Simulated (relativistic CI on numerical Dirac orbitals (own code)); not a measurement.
**Ra⁸¹⁺: computed level list**

Method of calculation: Dirac-Coulomb-Breit CI, separate exchange-only KLI orbitals for each configuration, a model potential for QED, unscaled Slater integrals (own radial code, finite nucleus).

Configurations in the expansion (outside the closed core 1s2): 2s2.2p3, 2s.2p4, 2p5, 2s2.2p2.3s, 2p4.3s, 2s2.2p2.3p, 2p4.3p, 2s2.2p2.3d, 2p4.3d, 2s.2p3.3s, 2s.2p3.3p, 2s.2p3.3d, 2s2.2p2.4s, 2s2.2p2.4p, 2s2.2p2.4d, 2s2.2p2.4f. Levels of other configurations are missing.

```csv
No.,Configuration,Term,J,E (10³ cm⁻¹),%,Landé g,jj configuration (%)
41,2s2.2p2.3p,4S°,3/2,134825,34,1.411,2p1/2 2p3/2 3p3/2 (100)
42,2s2.2p2.3p,2D°,5/2,134896,67,1.157,2p1/2 2p3/2 3p3/2 (100)
43,2s2.2p2.3p,2P°,1/2,135147,87,0.595,2p1/2 2p3/2 3p3/2 (100)
44,2s2.2p2.3d,4F,3/2,135494,43,0.914,2p1/2 2p3/2 3d3/2 (100)
45,2s2.2p2.3d,4F,5/2,135494,51,0.940,2p1/2 2p3/2 3d3/2 (100)
46,2s2.2p2.3d,4D,1/2,135570,78,0.268,2p1/2 2p3/2 3d3/2 (100)
47,2s2.2p2.3d,2G,7/2,135630,57,0.977,2p1/2 2p3/2 3d3/2 (100)
48,2s2.2p2.3d,2D,5/2,135775,38,1.100,2p1/2 2p3/2 3d3/2 (99)
49,2s2.2p2.3d,2D,3/2,135822,47,1.083,2p1/2 2p3/2 3d3/2 (100)
50,2s2.2p2.3d,2P,1/2,135927,40,1.525,2p1/2 2p3/2 3d3/2 (100)
51,2s2.2p2.3d,4D,7/2,137238,45,1.289,2p1/2 2p3/2 3d5/2 (96)
52,2s2.2p2.3d,2G,9/2,137404,66,1.150,2p1/2 2p3/2 3d5/2 (100)
53,2s2.2p2.3d,2P,3/2,137424,43,1.309,2p1/2 2p3/2 3d5/2 (98)
54,2s2.2p2.3d,2F,5/2,137449,44,1.112,2p1/2 2p3/2 3d5/2 (100)
55,2s2.2p2.3d,2D,5/2,137582,54,1.256,2p1/2 2p3/2 3d5/2 (97)
56,2s2.2p2.3d,2F,7/2,137654,68,1.124,2p1/2 2p3/2 3d5/2 (96)
57,2s2.2p2.3d,2D,3/2,137747,56,0.962,2p1/2 2p3/2 3d5/2 (96)
58,2s2.2p2.3d,2P,1/2,137793,55,1.251,2p1/2 2p3/2 3d5/2 (99)
59,2s.2p3.3p,4D,7/2,137846,47,1.383,2s 2p3/2 3p3/2 (92)
60,2s.2p3.3p,2P,3/2,137946,30,1.449,2s 2p3/2 3p3/2 (95)
61,2s.2p3.3p,4P,5/2,138132,37,1.378,2s 2p3/2 3p3/2 (98)
62,2s.2p3.3p,2P,1/2,138174,41,1.344,2s 2p3/2 3p3/2 (100)
63,2s.2p3.3p,2D,5/2,138823,34,1.249,2s 2p3/2 3p3/2 (99)
64,2s.2p3.3d,4D°,5/2,138826,30,1.209,2s 2p3/2 3d3/2 (100)
65,2s.2p3.3d,4D°,3/2,138888,30,1.304,2s 2p3/2 3d3/2 (100)
66,2s.2p3.3d,2F°,7/2,138908,27,1.181,2s 2p3/2 3d3/2 (99)
67,2s.2p3.3d,4P°,1/2,138950,47,2.134,2s 2p3/2 3d3/2 (100)
68,2s.2p3.3p,2P,3/2,139016,38,1.215,2s 2p3/2 3p3/2 (99)
69,2s.2p3.3p,4P,1/2,139064,37,1.720,2s 2p3/2 3p3/2 (99)
70,2s.2p3.3d,2D°,3/2,139760,39,0.890,2s 2p3/2 3d3/2 (98)
71,2s.2p3.3d,2F°,5/2,139792,38,0.912,2s 2p3/2 3d3/2 (100)
72,2s.2p3.3d,4D°,1/2,139894,45,0.596,2s 2p3/2 3d3/2 (100)
73,2s.2p3.3d,4F°,9/2,140559,52,1.304,2s 2p3/2 3d5/2 (100)
74,2s.2p3.3d,4D°,5/2,140812,29,1.304,2s 2p3/2 3d5/2 (100)
75,2s.2p3.3d,4D°,7/2,140861,41,1.276,2s 2p3/2 3d5/2 (99)
76,2s.2p3.3d,2D°,3/2,140960,33,1.168,2s 2p3/2 3d5/2 (98)
77,2s.2p3.3d,2P°,1/2,141141,51,0.777,2s 2p3/2 3d5/2 (100)
78,2s.2p3.3d,2F°,7/2,141609,36,1.163,2s 2p3/2 3d5/2 (100)
79,2s.2p3.3d,2D°,5/2,141770,41,1.136,2s 2p3/2 3d5/2 (100)
80,2s.2p3.3d,2P°,3/2,141797,33,1.253,2s 2p3/2 3d5/2 (100)
81,2s2.2p2.4s,4P,1/2,143156,45,1.986,2p1/2^2 4s (100)
82,2s2.2p2.4p,2P°,1/2,143622,47,0.649,2p1/2^2 4p1/2 (100)
83,2s2.2p2.4p,2P°,3/2,146783,36,1.322,2p1/2^2 4p3/2 (100)
84,2s2.2p2.4d,2D,3/2,147118,44,0.787,2p1/2^2 4d3/2 (100)
85,2s2.2p2.4d,2D,5/2,147934,37,1.189,2p1/2^2 4d5/2 (100)
```

Energies count from the lowest computed level; ° marks odd parity. Filled j subshells are mostly left out of the jj labels.

The mean weight of the leading LS term, summed over parents, in these 45 levels is 45 %, and that of the leading jj configuration (from the same eigenvectors) 99 %, so jj coupling describes them better and the LS labels are nominal.

At this charge energies of transitions that change n are usually good to better than 1 %, and those within a shell (Δn = 0) to a few per cent.

LS names give the leading component of a level, which can be under half, so a name can repeat, a term be missing and a line seem to break the LS rules.

Cost: the run behind this needed 0.7 s (wall time) on one thread (processor not recorded).
